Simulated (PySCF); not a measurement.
C₅H₉BrO₂.
Cartesian coordinates in Å at the PBE0-D3(BJ)/def2-SVP level; atoms count from 1:
```
atom  x, y, z in Å
C1    -1.744    0.102    2.137
O2    -1.234   -1.038    1.498
C3    -1.428   -1.044    0.126
O4    -0.709   -0.058   -0.539
C5     0.682   -0.248   -0.488
C6     1.349    0.915   -1.142
C7     2.660    1.096   -1.276
Br8    3.929   -0.135   -0.630
H9    -1.527    0.006    3.210
H10   -2.840    0.183    2.003
H11   -1.281    1.028    1.756
H12   -2.488   -0.861   -0.132
H13   -1.128   -2.052   -0.214
H14    1.029   -0.351    0.558
H15    0.968   -1.191   -1.000
H16    0.681    1.682   -1.549
H17    3.105    1.964   -1.765
```

Linear response at B3LYP/def2-SVPD (PySCF, frozen core in the response, non-relativistic). Relativistic effects, spin–orbit coupling among them, are left out although an element past zinc is present.

Static isotropic polarisability: 94.91 au (14.06 Å³), principal values 78.2, 85.8, 120.8 au.

Question: What is the polarisability at 1064 nm and at the sodium D line?

Answer: 95.80 au at 1064 nm (+0.9 %), 97.92 au at 589.3 nm (+3.2 %). The rise at 589.3 nm is 3.39 times that at 1064 nm; a pure ω² law gives 3.26. The lowest singlet lies at 220 nm, shorter than both wavelengths.

Question: What is the isotropic C6 coefficient between two such molecules, C6 = (3/π)∫α(iω)² dω?

Answer: 3653 au (Eh·bohr⁶) by a ten-point quadrature over imaginary frequencies, which is 2180 eV·Å⁶ or 211 J·nm⁶/mol.

Question: Which effective excitation energy ω̄ makes London's formula C6 = (3/4)α²ω̄ exact here?

Answer: ω̄ = 4·C6/(3α²) = 0.541 Eh = 14.7 eV. A one-pole form α(ω) = α/(1 − ω²/ω̄²) fitted to the 1064 nm value gives 12.1 eV.

Question: How many electrons N does the Slater–Kirkwood formula C6 = (3/4)·√N·α^(3/2) need to give this C6?

Answer: N = (4·C6/3)²/α³ = 27.7; the species has 90 electrons in all.

Question: What three-body coefficient follows from the one-pole estimate C9 = (3/4)·α·C6?

Answer: 260000 au. This is an estimate from the two numbers above, not a computed integral.

Question: The lowest 6 singlets have (eV, f): 5.64, 0.001; 6.19, 0.229; 6.38, 0.000; 6.54, 0.001; 6.62, 0.045; 6.68, 0.004. What share of the static polarisability do they carry in the sum over states α = Σ f/ω²?

Answer: 5.33 au, 5.6 % of α; the largest term, 4.44 au, is that of the state at 6.19 eV. Their oscillator strengths add up to 0.28. Higher states carry the rest.

Question: How anisotropic is the static polarisability, by Δα² = ½[(α1 − α2)² + (α2 − α3)² + (α3 − α1)²]?

Answer: Δα = 39.4 au, or 0.41 of the isotropic value.

Question: What molar refraction at the D line follows from R = (4π/3)·N_A·α′, with α′ the polarisability volume?

Answer: α′ = 14.51 Å³ gives R = 36.60 cm³/mol, for isolated, non-vibrating species.

Cost: about 1.7 min of CPU time on one thread; the machine was shared, so the figure is rough. This is the whole response run at B3LYP/def2-SVPD, SCF included.

One conformer stands for the species.
